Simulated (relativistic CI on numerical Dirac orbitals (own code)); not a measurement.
## Calculated levels, Rf⁴⁶⁺

Calculated at this level of theory: Dirac-Coulomb-Breit CI, separate exchange-only KLI orbitals for each configuration, model QED (radiative potential, 1s self-energy scaled to tabulated hydrogen-like ionisation energies), unscaled Slater integrals (own radial code, finite nucleus).

Configuration list (outside the closed core [Ar] 3d10): 4s2.4p6.4d10.4f12, 4s2.4p6.4d9.4f13, 4s2.4p6.4d10.4f11.5s, 4s2.4p6.4d8.4f14, 4s2.4p6.4d10.4f10.5s2, 4s2.4p6.4d10.4f11.5p, 4s2.4p5.4d10.4f13, 4s2.4p6.4d10.4f10.5s.5p, 4s2.4p6.4d9.4f12.5s, 4s2.4p4.4d10.4f14, 4s.4p6.4d10.4f13, 4s2.4p6.4d8.4f13.5s, 4s2.4p6.4d10.4f11.5f, 4s2.4p6.4d10.4f11.6p, 4p6.4d10.4f14, 4s.4p6.4d9.4f14. Levels of other configurations are missing.

The lowest level is 4s2.4p6.4d10.4f12 3H_6, with 93 % of that term; Hund's rules for 4s2.4p6.4d10.4f12 give 3H with J = 6, in agreement.

```csv
No.,Configuration,Term,J,E (eV),%,Next component (%),Landé g
1,4s2.4p6.4d10.4f12,3H,6,0.000,93,7 1I,1.148
2,4s2.4p6.4d10.4f12,3F,4,1.841,60,36 1G,1.135
3,4s2.4p6.4d10.4f12,1D,2,9.035,53,27 3P,1.064
4,4s2.4p6.4d10.4f12,3P,0,20.680,59,41 1S,
5,4s2.4p6.4d10.4f12,3H,5,24.014,100,,1.025
6,4s2.4p6.4d10.4f12,1G,4,26.373,37,36 3F,1.031
7,4s2.4p6.4d10.4f12,3F,3,27.025,100,,1.076
8,4s2.4p6.4d10.4f12,3P,2,33.431,57,40 3F,1.147
9,4s2.4p6.4d10.4f12,1I,6,35.108,93,7 3H,1.003
10,4s2.4p6.4d10.4f12,3P,1,37.804,100,,1.493
11,4s2.4p6.4d10.4f12,3H,4,50.077,70,26 1G,0.860
12,4s2.4p6.4d10.4f12,1D,2,56.343,44,40 3F,0.932
13,4s2.4p6.4d10.4f12,1S,0,71.471,59,41 3P,
14,4f11(4I°).5s,5I°,8,350.505,79,20 3K°,1.214
15,4f11(4I°).5s,3I°,7,353.177,56,20 5I°,1.108
16,4f11(2G°).5s,3G°,5,356.384,46,36 5F°,1.234
17,4f11(4F°).5s,3F°,4,357.874,25,24 1G°,1.046
18,4f11(2H°).5s,3H°,6,358.557,50,39 5G°,1.211
19,4f11(2H°).5s,1H°,5,360.265,27,27 3G°,1.058
20,4f11(2P°).5s,3P°,2,360.408,39,23 3D°,1.403
21,4f11(2D°).5s,3D°,1,361.129,40,24 1P°,0.920
22,4f11(2D°).5s,3D°,3,366.839,61,14 5D°,1.298
23,4f11(2D°).5s,3D°,2,367.794,34,33 1D°,1.014
24,4f11(2F°).5s,3F°,4,370.254,49,20 5D°,1.262
25,4f11(2F°).5s,3F°,3,371.496,27,26 1F°,1.035
26,4f11(4I°).5s,5I°,7,374.735,72,22 3I°,1.151
27,4f11(4I°).5s,5I°,6,375.841,51,40 3I°,1.033
28,4f11(4F°).5s,5F°,5,380.008,38,26 3H°,1.142
29,4f11(2H°).5s,3H°,4,380.238,32,27 5F°,0.989
30,4f11(4G°).5s,5G°,6,381.165,39,34 3H°,1.187
```

Energies count from the lowest computed level; ° marks odd parity. Percentages are summed over parent terms; the parents shown are those of the largest component, closed shells are left out there.

The mean weight of the leading LS term, summed over parents, in these 30 levels is 56 %, and that of the leading jj configuration (from the same eigenvectors) 98 %, so jj coupling describes them better and the LS labels are nominal.

At this charge energies of transitions that change n are usually good to better than 1 %, and those within a shell (Δn = 0) to a few per cent.

LS names give the leading component of a level, which can be under half, so a name can repeat, a term be missing and a line seem to break the LS rules.

The calculation behind this needed 2.4 s (wall time) on one thread (processor not recorded).
